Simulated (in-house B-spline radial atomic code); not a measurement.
Ionisation energies with and without relativity, with size and susceptibility from the Dirac run. Dirac energy differences include first-order Breit, QED and recoil terms. NIST's values go from ground level to ground level; the uncertainty of those that are theory runs from under 0.1 % in few-electron ions to several per cent in heavy many-electron ones. Computed with a B-spline radial code for spherical atoms: non-relativistic Hartree-Fock and Dirac-Hartree-Fock, averages of the configuration (point nuclei without relativity, finite nuclei with it).

For ions that NIST doesn't list, the configuration is carried over from the isoelectronic series.

```
 ion       configuration  configuration after  ionisation non-relativistic (eV)  ionisation Dirac Breit and QED (eV)  tabulated value (eV)  radius at density 0.001 (bohr)  diamagnetic susceptibility (10⁻⁶ cm³/mol)
Lr3+           [Rn] 5f14            [Rn] 5f13                             54.05                                42.72                  43.6                           3.208                                    -36.537
Rf3+       [Rn] 5f14 7s1            [Rn] 5f14                             26.01                                30.54                 31.87                           3.867                                    -40.759
Db3+       [Rn] 5f14 6d2        [Rn] 5f14 6d1                             33.40                                31.46                    33                           3.605                                    -39.769
Sg3+       [Rn] 5f14 6d3        [Rn] 5f14 6d2                                 ?                                    ?                     ?                               ?                                          ?
Bh3+       [Rn] 5f14 6d4        [Rn] 5f14 6d3                             37.08                                34.98                  37.3                           3.653                                    -41.555
Hs3+   [Rn] 5f14 6d4 7s1        [Rn] 5f14 6d4                                 -                                36.05                  37.7                           3.798                                    -43.816
Mt3+   [Rn] 5f14 6d5 7s1        [Rn] 5f14 6d5                                 ?                                    ?                     -                               ?                                          ?
Ds3+   [Rn] 5f14 6d5 7s2    [Rn] 5f14 6d5 7s1                                 -                                39.29                     -                           3.793                                    -45.719
Rg3+   [Rn] 5f14 6d6 7s2    [Rn] 5f14 6d5 7s2                                 ?                                    ?                     -                               ?                                          ?
Cn3+   [Rn] 5f14 6d7 7s2    [Rn] 5f14 6d6 7s2                             53.24                                47.65                     -                           3.677                                    -45.611
Fl3+  [Rn] 5f14 6d10 7s1    [Rn] 5f14 6d9 7s1                             53.76                                49.34                     -                           3.498                                    -44.161
```

Problem. Fill in the row of Sg3+.

Solution. ionisation non-relativistic (eV): 35.24; ionisation Dirac Breit and QED (eV): 33.22; tabulated value (eV): 35.5; radius at density 0.001 (bohr): 3.649; diamagnetic susceptibility (10⁻⁶ cm³/mol): -40.794.

Problem. Fill in the row of Mt3+.

Solution. ionisation non-relativistic (eV): 29.59; ionisation Dirac Breit and QED (eV): 37.42; radius at density 0.001 (bohr): 3.75; diamagnetic susceptibility (10⁻⁶ cm³/mol): -44.097.

Problem. Fill in the row of Rg3+.

Solution. ionisation Dirac Breit and QED (eV): 45.80; radius at density 0.001 (bohr): 3.735; diamagnetic susceptibility (10⁻⁶ cm³/mol): -45.698.

Time and hardware: 41 timed runs behind this took 0.1 to 3.3 s of wall time each (median 1.6 s), on one thread (processor not recorded).
